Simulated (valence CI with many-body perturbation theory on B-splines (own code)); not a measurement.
## Sensitivity of CI+MBPT for Fl

Calculated by configuration interaction combined with many-body perturbation theory (CI+MBPT): four valence electrons over a frozen Dirac-Fock core [Rn] 5f14 6d10, radial functions for each j: 6 s, 6 p, 5 d, 3 f, 1 g, with the one-electron correlation potential Σ1, the two-electron term Σ2, the three-electron term Σ3, Breit, model QED; selected CI, second order for the rest, scaled by the run's own slope (own B-spline code, finite nucleus).

Mean errors against measured p-block spectra of neutral and singly charged atoms are about 60 cm⁻¹ for light ones, 150 cm⁻¹ for heavy ones and 200 to 350 for 6p and 7p shells, the worst levels three or four times that. The list stops below the first excitations out of the core.

The reference run has the lowest level (7s^2 7p1/2^2) J=0 and an ionisation energy of 8.42865 eV. Its largest variational space holds 9999 state functions.

Levels are named by their leading jj configuration (3d3/2^4 stands for four electrons in 3d with j = 3/2), which in mixed levels can hold well under half, so a name can repeat and another be missing.

Changed runs:
A. scale of Σ1 1 → 0 (bad on purpose)
B. highest l in the core sums 6 → 3; screening of Σ1 on → off
C. three-electron term on → off; scale of Σ1 1 → 0

Excitation energies of the reference run in cm⁻¹, and shifts in cm⁻¹:

| Level | Reference | A | B | C |
| --- | --- | --- | --- | --- |
| (7s^2 7p1/2 7p3/2) J=1 | 27977 | -4368 | +1020 | -5380 |
| (7s^2 7p1/2 7p3/2) J=2 | 30194 | -4517 | +1091 | -5568 |
| (7s^2 7p1/2 8s) J=0 | 42999 | -7001 | +2810 | -8260 |
| (7s^2 7p1/2 8s) J=1 | 43354 | -6991 | +2826 | -8250 |
| (7s^2 7p1/2 8p1/2) J=1 | 50767 | -7215 | +3181 | -8474 |
| (7s^2 7p1/2 8p1/2) J=0 | 52181 | -7128 | +3209 | -8384 |
| (7s^2 7p1/2 8p3/2) J=1 | 54262 | -7213 | +3126 | -8472 |
| (7s^2 7p1/2 8p3/2) J=2 | 54444 | -7203 | +3126 | -8462 |
| (7s^2 7p1/2 7d3/2) J=2 | 54979 | -7548 |  | -8820 |
| (7s^2 7p1/2 7d3/2) J=1 | 55374 | -7529 |  | -8788 |
| (7s^2 7p1/2 7d5/2) J=2 | 55388 | -7552 |  | -8820 |
| (7s^2 7p1/2 7d5/2) J=3 | 55472 | -7552 |  | -8824 |
| Ionisation energy (eV) | 8.42865 | -0.95022 | +0.42486 | -1.10632 |

A blank means that the level has no clear partner in that run.

Cost: 4 timed runs behind this took 66 s to 2.1 min of wall time each, on one thread of Arm Neoverse V2. The hosts were shared with other jobs, which can slow a run.
